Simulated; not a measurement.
The numbers below are computed, except where a source is named.
Bi II, configuration [Xe] 4f13 5d10 6s1 6p4 (not the ground configuration). Code: a radial shooting solver on a logarithmic mesh with Libxc functionals. Model: non-relativistic Kohn-Sham, SCAN, spin-polarised, spherical densities, point nucleus; open shells are filled with parallel spins first (spin-orbit coupling, left out, can overturn this in heavy ions); meta-GGA in the generalised Kohn-Sham scheme; relativity is left out, which matters for an element this heavy.

Unscreened Slater integrals over Kohn-Sham orbitals (eV). They are taken over the spin-up orbitals.

\begin{tabular}{lr}
integral & value \\ \hline
F0(6p,6p) & 9.3490 \\
F2(6p,6p) & 5.1245 \\
F0(6p,6s) & 9.9784 \\
G1(6p,6s) & 6.7560 \\
F0(6p,5d) & 11.535 \\
F2(6p,5d) & 3.4684 \\
G1(6p,5d) & 1.0874 \\
G3(6p,5d) & 0.99779 \\
F0(6p,5p) & 11.757 \\
F2(6p,5p) & 2.8640 \\
G0(6p,5p) & 0.48241 \\
G2(6p,5p) & 0.65736 \\
F0(6s,6s) & 10.805 \\
F0(6s,5d) & 13.059 \\
G2(6s,5d) & 1.7261 \\
F0(6s,5p) & 13.374 \\
G1(6s,5p) & 0.86693 \\
F0(5d,5d) & 21.081 \\
F2(5d,5d) & 11.097 \\
F4(5d,5d) & 7.4643 \\
F0(5d,5p) & 22.855 \\
F2(5d,5p) & 11.919 \\
G1(5d,5p) & 14.970 \\
G3(5d,5p) & 9.3702 \\
F0(5p,5p) & 25.222 \\
F2(5p,5p) & 13.659 \\
\end{tabular}

Derived for the open shells (J is the average intra-shell exchange parameter used in DFT+U). 6p: J = F2/5 = 1.025 eV.

Time and hardware: the run behind this took 0.36 s (wall time) on one thread (processor not recorded).
